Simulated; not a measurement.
Harmonic frequencies (cm⁻¹) at PBE0-D4/def2-TZVP from the program: 61, 85, 117, 176, 178, 275, 498, 546, 641, 688, 725, 795, 881, 909, 975, 993, 1055, 1245, 1312, 1351, 1457, 1467, 1477, 2212, 2231, 3036, 3070, 3095, 3160, 3173.

Each molecule was computed in one conformer, which needn't be the lowest.

**Question.** Which molecule is it?
A. `CC(S)[SiH2]F`
B. `CC[SiH](F)S`
C. `CS[SiH2]CF`
D. `C[Si](C)(F)S`

**Answer.** C.

Wall-clock times of runs on species here: PBE0-D4/def2-TZVP vibrational analysis (4 runs), 3 to 3.4 min each. They ran on 4 threads of Arm Neoverse V1 or Arm Neoverse V2. Shared hosts; development build.
